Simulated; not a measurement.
Reactions of C$_{2}$H$_{10}$SiSn, SMILES `C[SiH2][SnH2][CH3]`.

Computed with an electronic-structure code on PBE0-D4/def2-TZVP structures; ΔE is electronic, products minus reactants. CBS: MP2 limit from def2 TZ/QZ plus the TZ coupled-cluster correction, frozen cores. This one scheme is used for every species. Triplets are unrestricted, without spin–orbit coupling. def2 core potentials past Kr. For In, Mg, Sn outer-core shells are correlated without core-valence functions, which leaves a few kJ/mol of doubt a bond. Each species was taken in one conformer, which may not be the lowest.

(1) Order these by ΔE at CCSD(T)/CBS, lowest first. (Best estimate.)
A. `C[SiH2][SnH2][CH3]` + H–F → `C[SiH2][SnH2][F]` + CH₄
B. `C[SiH2][SnH2][CH3]` + `C[NH][AlH2]` → `C[SiH2][N](C)[AlH2]` + `[CH3][SnH3]`
C. `C[SiH2][SnH2][CH3]` + H₂S → `C[SiH2][SnH2][SH]` + CH₄
D. `C[SiH2][SnH2][CH3]` + H₂ → `C[SiH2][SnH3]` + CH₄
E. `C[SiH2][SnH2][CH3]` + `[NH2][InH][Cl]` → `[CH3][SnH2][SiH2][InH][Cl]` + CH₃NH₂
F. `C[SiH2][SnH2][CH3]` + `[OH][Mg][SH]` → `C[S][Mg][OH]` + `C[SiH2][SnH3]`
G. `C[SiH2][SnH2][CH3]` → `[CH3][SnH2][SiH3]` + `[CH2]` (triplet)
H. `C[SiH2][SnH2][CH3]` + `CC(=O)O` → `C[SiH2]OC(C)=O` + `[CH3][SnH3]`

Largest T1 diagnostic: 0.015, for `CC(=O)O`.

## Answers

(1) C (-0.91 eV), A (-0.79 eV), H (-0.62 eV), D (-0.41 eV), B (-0.27 eV), E (+0.46 eV), F (+0.63 eV), G (+4.92 eV).

Wall-clock times of runs on species here: PBE0-D4/def2-TZVP vibrational analysis (15 runs), 0.15 s to 2.5 min each. They ran on 2 to 4 threads of AMD EPYC 7R13 or Arm Neoverse V2 (where recorded), plus one NVIDIA H100 GPU for one of the runs. Some shared hosts and GPUs; development build.
